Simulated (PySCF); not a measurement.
## Tc(SiMe3)(CO)5: computed shieldings and shifts

Tc(SiMe3)(CO)5, C8H9O5SiTc, point group C1.

Geometry (Å), atoms numbered from 1 in this order:
```xyz
24

Tc   -0.024   -0.001   -1.705
Si   -0.013    0.002    0.905
C     0.785    1.573    1.596
C    -1.753   -0.118    1.637
C     0.986   -1.452    1.593
H     0.821    1.515    2.696
H     0.221    2.479    1.326
H     1.818    1.698    1.234
H    -2.378    0.742    1.350
H    -2.270   -1.035    1.314
H    -1.689   -0.136    2.738
H     0.558   -2.425    1.307
H     2.032   -1.428    1.249
H     0.996   -1.402    2.695
C     0.040   -0.019   -3.668
O     0.081   -0.028   -4.810
C     1.933    0.005   -1.421
O     3.054    0.013   -1.204
C    -1.998    0.003   -1.578
O    -3.134    0.008   -1.472
C    -0.049    1.969   -1.547
O    -0.071    3.103   -1.425
C    -0.043   -1.968   -1.500
O    -0.063   -3.099   -1.347
```

GIAO calculations in PySCF 2.14 on the PBE0-D3(BJ)/def2-SVP structure: isolated species, scalar relativity only through the core potential, equivalent atoms averaged; basis pcSseg-1 (def2-TZVP on Tc).

**Question.** Give the isotropic shieldings (ppm) with B3LYP, PBE0.

**Answer.** 
```tsv
atoms	environment	B3LYP	PBE0
Si2	silicon bonded to 3 C, Tc	325.1	345.6
O18/O20/O22/O24	oxygen bonded to C	-102.1	-100.1
O16	oxygen bonded to C	-92.5	-91.1
C17/C19/C21/C23	carbon bonded to O, Tc	-44.2	-38.7
C15	carbon bonded to O, Tc	-37.6	-33.0
C3/C4/C5	carbon bonded to Si, 3 H	172.4	177.8
H6/H7/H8/H9/H10/H11/H12/H13/H14	hydrogen on a carbon bonded to Si	30.95	30.83
HOMO–LUMO gap (eV)	–	4.99	5.43
```

**Question.** And the chemical shifts, against references computed in the same way?

**Answer.** 
```
                          atoms  nucleus, reference  B3LYP   PBE0
                            Si2      $^{29}$Si, TMS   12.8    6.4
                O18/O20/O22/O24       $^{17}$O, H2O  436.1  434.7
                            O16       $^{17}$O, H2O  426.6  425.6
                C17/C19/C21/C23       $^{13}$C, TMS  223.4  223.1
                            C15       $^{13}$C, TMS  216.9  217.4
                       C3/C4/C5       $^{13}$C, TMS    6.9    6.6
H6/H7/H8/H9/H10/H11/H12/H13/H14        $^{1}$H, TMS   0.43   0.44
```

**Question.** Which part of the shielding of Si2 depends on the functional?

**Answer.** Diamagnetic: B3LYP 883, PBE0 883 ppm; paramagnetic: B3LYP -558, PBE0 -537 ppm. The diamagnetic part, set mainly by inner electrons, hardly moves; the paramagnetic part goes with low-lying magnetically allowed excitations and carries the spread.

Tc is described by an effective core potential, so it has no shielding of its own here; spin–orbit effects on the atoms bonded to it, which can be large, are absent, and the values of these neighbours are rough. Unscaled 17O shifts of doubly bonded oxygen tend to come out too high, by tens of ppm or more. Experimental scales use liquid or dissolved standards, which lie at an offset from isolated H2O (liquid H2O: subtract about 36 ppm).

Wall time of the runs with 24 atoms in the input: B3LYP/pcSseg-1 Tc:def2-TZVP NMR shielding, 64 s; PBE0/pcSseg-1 Tc:def2-TZVP NMR shielding, 88 s. They ran on 2 threads of Intel Xeon 6975P-C. The times give a sense of scale, and aren't a controlled comparison. The hosts were shared with other jobs.
